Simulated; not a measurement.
Species: Ra41+. Configuration: [Kr] 4d10 4f1.

Calculated with a radial shooting solver on a logarithmic mesh with Libxc functionals: scalar-relativistic Kohn-Sham, PBEsol, spin-polarised, spherical densities, finite nucleus; open shells are filled with parallel spins first (spin-orbit coupling, left out, can overturn this in heavy ions); Fermi nuclear charge, rms radius 5.7211 fm.

Energy parts (hartree):
part                       energy
total                 -23942.3180
kinetic                27799.7252
electron-nucleus      -57096.6245
Hartree                 5712.7675
exchange-correlation    -358.1862

Orbitals (lengths in bohr, moments of r in powers of bohr; r(max) is where P^2 peaks):
orbital  occ.  eigenvalue (hartree)    r(max)
1s up       1             -3889.215  0.008788
1s down     1             -3889.215  0.008788
2s up       1             -767.3047   0.05168
2s down     1             -767.3018   0.05168
2p up       3             -657.0335   0.04365
2p down     3             -657.0311   0.04365
3s up       1             -238.0833    0.1457
3s down     1             -238.0188    0.1457
3p up       3             -206.9868    0.1472
3p down     3             -206.9198    0.1472
3d up       5             -178.3805    0.1201
3d down     5             -178.3289    0.1201
4s up       1             -100.4230    0.3158
4s down     1             -100.3372    0.3158
4p up       3             -89.40786    0.3315
4p down     3             -89.32810    0.3315
4d up       5             -78.21872    0.3282
4d down     5             -78.13848    0.3283
4f up       1             -67.33725    0.2737
4f down     0             -67.24049    0.2738

The highest occupied level is 4f up at -1832.3 eV. Summed over all electrons, <r^2> = 3.001 bohr^2, which gives a Langevin (diamagnetic) susceptibility term of -2.38 x 10^-6 cm^3/mol. The density falls to 0.001 e/bohr^3 at r = 0.98 bohr. For comparison, the ionisation energy in NIST's Atomic Spectra Database is 1880 eV (theoretical). In exact Kohn-Sham theory the highest level is minus the ionisation energy, but local and semilocal functionals leave it too shallow, through self-interaction and a potential that decays too fast; potentials with the right tail come closer.

Time and hardware: the calculation behind this took 0.19 s on one thread (processor not recorded).
